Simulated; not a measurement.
Reactions of AlH$_{5}$OSeSi (`[OH][AlH][SiH2][SeH]`).

Calculated with an electronic-structure code (gas phase, PBE0-D4/def2-TZVP geometries, no zero-point term in ΔE). CCSD(T)/CBS is the MP2 limit (def2-TZVPP, def2-QZVPP) plus CCSD(T) − MP2 in def2-TZVPP, frozen cores. This one scheme is used for every species. def2 core potentials past Kr. For Ga, In, Se outer-core shells are correlated without core-valence functions, which leaves a few kJ/mol of doubt a bond. Scalar relativity is left out up to krypton. One conformer a species, not always the lowest.

**Question.** Order these by ΔE at CCSD(T)/CBS, lowest first. (Best estimate.)
A. `[OH][AlH][SiH2][SeH]` + `O[SiH2]C=S` → `[OH][AlH][SiH2]O` + `S=C[SiH2][SeH]`
B. `[OH][AlH][SiH2][SeH]` + `[CH3][In]([OH])[Cl]` → `[OH][AlH][SiH2]O` + `[CH3][In]([Cl])[SeH]`
C. `[OH][AlH][SiH2][SeH]` + H₂ → `[SiH3][SeH]` + `[OH][AlH2]`
D. `[OH][AlH][SiH2][SeH]` + `C[Se]P` → `P[Se][SiH2][SeH]` + `[CH3][AlH][OH]`
E. `[OH][AlH][SiH2][SeH]` + `C=C(O)F` → `C=[C](F)[AlH][OH]` + `O[SiH2][SeH]`
F. `[OH][AlH][SiH2][SeH]` + `CC=C=N` → `[OH][AlH][SiH3]` + `CC([SeH])=C=N`
G. `[OH][AlH][SiH2][SeH]` + `[CH3][GaH][CH3]` → `[CH3][Ga]([CH3])[SeH]` + `[OH][AlH][SiH3]`
H. `[OH][AlH][SiH2][SeH]` + H₂ → H₂Se + `[OH][AlH][SiH3]`

**Answer.** E (-138.6 kJ/mol), D (-107.0 kJ/mol), B (-89.0 kJ/mol), G (-62.4 kJ/mol), C (-7.8 kJ/mol), A (+33.2 kJ/mol), H (+46.5 kJ/mol), F (+103.3 kJ/mol).

Largest T1 diagnostic: 0.015, for `O[SiH2]C=S`.

Wall-clock times of runs on species here (2 to 11 atoms): PBE0-D4/def2-TZVPP single point (21 runs), 0.05 to 19 s each; MP2/def2-QZVPP single point (18 runs), 4.8 to 74 s each; PBE0-D4/def2-TZVP relaxation (21 runs), 0.15 s to 3.4 min each; PBE0-D4/def2-TZVP vibrational analysis (19 runs), 0.15 s to 7.7 min each. They ran on 2 to 4 threads of various AMD EPYC, Arm Neoverse and Intel Xeon processors (where recorded). Some hosts were shared, and the program was a development build.
